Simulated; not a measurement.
Values are calculated unless marked as measured or tabulated.
All-electron atom: Ru3+ in [Ar] 3d10 4s1 4p6 4d5 4f1 (not the ground configuration). Code: a radial shooting solver on a logarithmic mesh with Libxc functionals. Model: non-relativistic Kohn-Sham, r2SCAN, spin-unpolarised, spherical densities, point nucleus; meta-GGA in the generalised Kohn-Sham scheme; relativity is left out, which matters for an element this heavy.

Unscreened Slater integrals over Kohn-Sham orbitals (eV). Empty in this configuration: 5s.

F0(4f,4f): 6.7726
F2(4f,4f): 3.3043
F4(4f,4f): 2.1020
F6(4f,4f): 1.5227
F0(4f,4d): 8.9081
F2(4f,4d): 2.6249
F4(4f,4d): 1.3711
G1(4f,4d): 2.3858
G3(4f,4d): 1.3897
G5(4f,4d): 0.95515
F0(4f,4p): 9.0787
F2(4f,4p): 2.1768
G2(4f,4p): 1.2046
G4(4f,4p): 0.79119
F0(4f,4s): 9.1213
G3(4f,4s): 0.83010
F0(4f,5s): 7.8697
G3(4f,5s): 2.5616
F0(4d,4d): 18.192
F2(4d,4d): 9.2729
F4(4d,4d): 6.1300
F0(4d,4p): 19.896
F2(4d,4p): 10.065
G1(4d,4p): 12.722
G3(4d,4p): 7.8444
F0(4d,4s): 20.413
G2(4d,4s): 9.5475
F0(4d,5s): 11.693
G2(4d,5s): 1.7867
F0(4p,4p): 22.203
F2(4p,4p): 11.749
F0(4p,4s): 22.937
G1(4p,4s): 15.726
F0(4p,5s): 12.056
G1(4p,5s): 0.92893
F0(4s,4s): 23.759
F0(4s,5s): 12.160
G0(4s,5s): 0.63722
F0(5s,5s): 9.7205

Derived for the open shells (J is the average intra-shell exchange parameter used in DFT+U). 4d: Racah B = F2/49 - 5 F4/441 = 0.1197 eV, C = 35 F4/441 = 0.4865 eV, C/B = 4.06, F4/F2 = 0.661, J = (F2 + F4)/14 = 1.100 eV. 4f: F4/F2 = 0.636, F6/F2 = 0.461, J = (286 F2 + 195 F4 + 250 F6)/6435 = 0.2697 eV.

Run time: the run behind this took 0.09 s of wall time on one thread (processor not recorded).
